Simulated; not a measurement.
Reactions of C$_{2}$H$_{6}$Ge (`C[CH2][GeH]`).

Program: an electronic-structure code. Geometries: PBE0-D4/def2-TZVP. ΔE: electronic, gas phase. CBS: MP2 limit from def2 TZ/QZ plus the TZ coupled-cluster correction, frozen cores. This one scheme is used for every species. DFT in def2-TZVPP. B3LYP here is the variant with VWN-RPA as its local correlation; programs differ in this. For Br, Ge outer-core shells are correlated without core-valence functions, which leaves a few kJ/mol of doubt a bond. Scalar relativity is left out up to krypton. Each species was taken in one conformer, which may not be the lowest.

| reaction | B3LYP-D4 (kcal/mol) | CCSD/CBS(def2) (kcal/mol) | B2PLYP (kcal/mol) | PBE0-D4 (kcal/mol) | CCSD(T)/CBS(def2) (kcal/mol) |
| --- | --- | --- | --- | --- | --- |
| `C[CH2][GeH]` + HBr → `[GeH][Br]` + ethane | -39.3 | -36.4 | -39.0 | -38.3 | -36.2 |
| `C[CH2][GeH]` + silanol → `[SiH3][O][GeH]` + ethane | -29.1 | -26.5 | -29.2 | -26.4 | -26.5 |
| `C[CH2][GeH]` + `CCN` → diethylamine + `[GeH2]` | 10.6 | 11.8 | 11.3 | 10.9 | 12.1 |
| `C[CH2][GeH]` + CH₄ → `[CH3][GeH]` + ethane | -0.5 | -0.5 | -1.0 | -0.7 | -0.2 |
| `C[CH2][GeH]` + `OC1=NC1` → `COC1=NC1` + `[CH3][GeH]` | 5.4 | 6.9 | 5.6 | 7.0 | 7.0 |
| `C[CH2][GeH]` + H–F → `CCF` + `[GeH2]` | 11.7 | 15.4 | 12.3 | 13.6 | 16.4 |
| `C[CH2][GeH]` + CH₃SH → `C[S][GeH]` + ethane | -36.5 | -33.6 | -36.1 | -36.3 | -34.6 |
| `C[CH2][GeH]` + `SBCl` → `[GeH2]` + `CCB(S)Cl` | -4.5 | -3.8 | -3.7 | -4.9 | -3.6 |
| `C[CH2][GeH]` + `N=C=CO` → `COC=C=N` + `[CH3][GeH]` | 6.0 | 7.7 | 6.2 | 7.4 | 7.9 |

Largest T1 diagnostic: 0.015, for `C[S][GeH]`.

Wall-clock times of runs on species here (2 to 16 atoms): PBE0-D4/def2-TZVPP single point (21 runs), 0.15 to 3.6 s each; B3LYP-D4/def2-TZVPP single point (21 runs), 0.25 to 6.5 s each; CCSD(T)/def2-TZVPP single point (21 runs), 0.25 s to 18 min each; PBE0-D4/def2-TZVP vibrational analysis (21 runs), 1.2 s to 4 min each. They ran on 2 to 4 threads of various AMD EPYC, Arm Neoverse and Intel Xeon processors (where recorded). Some hosts were shared with other jobs. The program was a development build.
